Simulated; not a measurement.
CH6NSi, SMILES `C[N+][SiH3]` (charge 1, multiplicity 3).

Z-matrix (Å, degrees):
```
N
C 1 1.3708
H 2 1.1039 1 110.23
H 2 1.1039 3 108.70 1 -120.92
H 2 1.1039 3 108.70 4 -118.16
Si 1 1.8017 5 149.38 2 -179.95
H 6 1.4730 1 102.33 5 169.45
H 6 1.4730 7 115.58 1 -110.29
H 6 1.4730 7 115.57 8 -139.43
```
Charge +1, spin multiplicity 3.

Task: Give the natural occupations of the active orbitals, the CASSCF energy and the corrected energy for frozen-core fic-MRCISD+Q@CASSCF(6e,6o)/cc-pVTZ // B3LYP-D3(BJ)/def2-TZVP.

Result: 
- natural occupations: 1.98, 1.98, 1.00, 1.00, 0.02, 0.02
- CASSCF energy: -384.5121 Ha
- corrected energy: -384.9672 Ha
- weight of the reference: 0.883
